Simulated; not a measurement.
`CBOC=O` + CH₄ → `CBC` + `O=CO` at 700 K and 1 bar (formal exchange of groups at a B–O bond).

Program: an electronic-structure code. Geometries: PBE0-D4/def2-TZVP. ΔE: electronic, gas phase. CBS: MP2 limit from def2 TZ/QZ plus the TZ coupled-cluster correction, frozen cores. This one scheme is used for every species. Each species was taken in one conformer, which may not be the lowest.

```json
{"species": "`CBOC=O`", "CCSD(T)/CBS energy (Eh)": "-254.29681", "H − E (kJ/mol)": "261.5", "S (J/(mol·K))": "428.2"}
{"species": "CH₄", "CCSD(T)/CBS energy (Eh)": "-40.46206", "H − E (kJ/mol)": "145.9", "S (J/(mol·K))": "224.0"}
{"species": "`CBC`", "CCSD(T)/CBS energy (Eh)": "-105.11307", "H − E (kJ/mol)": "282.8", "S (J/(mol·K))": "377.9"}
{"species": "`O=CO`", "CCSD(T)/CBS energy (Eh)": "-189.60296", "H − E (kJ/mol)": "123.9", "S (J/(mol·K))": "296.8"}
```

H − E and S are ideal-gas, rigid-rotor, harmonic terms from PBE0-D4/def2-TZVP, for one conformer and one mirror image of each species. 1 Eh = 2625.50 kJ/mol, R = 8.31446 J/(mol·K).

By hand: ΔE, ΔH, ΔS and ΔG.

ΔE = (-105.11307) + (-189.60296) − (-254.29681) − (-40.46206) = 0.04284 Eh = 112.5 kJ/mol. Δ(H − E) = 282.8 + 123.9 − 261.5 − 145.9 = -0.7, so ΔH = 111.8 kJ/mol. ΔS = 377.9 + 296.8 − 428.2 − 224.0 = 22.5 J/(mol·K). ΔG = 111.8 − 700 × (22.5)/1000 = 96.0 kJ/mol.

By hand: the equilibrium constant, and the temperature at which ΔG would vanish if ΔH and ΔS stayed fixed.

log₁₀ K = −ΔG/(RT ln 10) = -7.2. ΔG = 0 at ΔH/ΔS = 4969 K, far beyond where these terms or the molecules hold.

ΔH outweighs TΔS. A doubt of 5 kJ/mol in ΔE shifts log₁₀ K by 0.4 here. Other conformers and mirror images would add mixing entropy, several J/(mol·K) or more a flexible species. These are equilibria of isolated gas molecules and say nothing of rates. Largest T1 diagnostic: 0.016 (customary marks: 0.02 for closed shells, 0.045 for open ones).

Wall times of runs on species here (5 to 10 atoms): PBE0-D4/def2-TZVP relaxation (4 runs), 0.85 to 38 s each; PBE0-D4/def2-TZVP vibrational analysis (4 runs), 1.7 s to 1.9 min each. They ran on 2 threads of AMD EPYC or Intel Xeon Platinum 8488C (where recorded). Some hosts were shared, so the times are rough. The program was a development build.
